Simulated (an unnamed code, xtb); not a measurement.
One start relaxed at several levels (xtb for GFN2-xTB, else the unnamed code in def2-TZVP; the unnamed code runs restricted): C2H7ClSi (intended: SMILES CC[SiH2]Cl), flat 2D drawing with 0.05 A of noise.

```xyz
11

C     -0.0389     1.4238    -1.2951
C     -0.0063     0.0576    -0.0118
Si     0.0367    -1.3530     1.2282
Cl     0.1945    -2.5461     2.4086
H      0.9924     1.0472    -1.6327
H     -1.1334     1.6065    -0.9503
H     -0.1817     2.1924    -2.0065
H      1.0831    -0.1143    -0.2646
H     -1.0521     0.2710     0.2060
H     -1.3542    -1.0693     1.5308
H      1.4599    -1.5160     0.7874
```
Charge 0, spin multiplicity 1.

Bonds are judged by distance (1.2 times the sum of covalent radii, 1.32 for bridging hydrogen, 1.5 where pieces are held stiffly; atoms across a flat four-ring of two O, N, S or halogen bridges, and doubly bridged s-block atoms, are not joined).

```json
[
 {"level": "GFN2-xTB", "first stationary point": "minimum", "lowering from it (kcal/mol)": "0.0", "final structure": "same bonds", "point group": "C1", "Cl–Si bonds (Å)": "2.018", "C–C bonds (Å)": "1.527", "C–Si bonds (Å)": "1.904", "lowest mode (cm⁻¹)": "62", "rough cost (core-s, shared machine)": "-"},
 {"level": "PBE", "first stationary point": "minimum", "lowering from it (kcal/mol)": "0.0", "final structure": "same bonds", "point group": "C1", "Cl–Si bonds (Å)": "2.080", "C–C bonds (Å)": "1.535", "C–Si bonds (Å)": "1.877", "lowest mode (cm⁻¹)": "79", "rough cost (core-s, shared machine)": "300"},
 {"level": "PBE0", "first stationary point": "minimum", "lowering from it (kcal/mol)": "0.0", "final structure": "same bonds", "point group": "C1", "Cl–Si bonds (Å)": "___", "C–C bonds (Å)": "___", "C–Si bonds (Å)": "___", "lowest mode (cm⁻¹)": "81", "rough cost (core-s, shared machine)": "600"}
]
```

Q: Estimate the withheld PBE0 entries.

A: 
- PBE0, Cl–Si bonds (Å): 2.065
- PBE0, C–C bonds (Å): 1.526
- PBE0, C–Si bonds (Å): 1.865

GFN2-xTB: Another start of this set ends 0.35 kcal/mol lower at this level (same bonds; that end against this one: another conformation, C–C–Si–Cl torsions 180° against 59°; Cs).
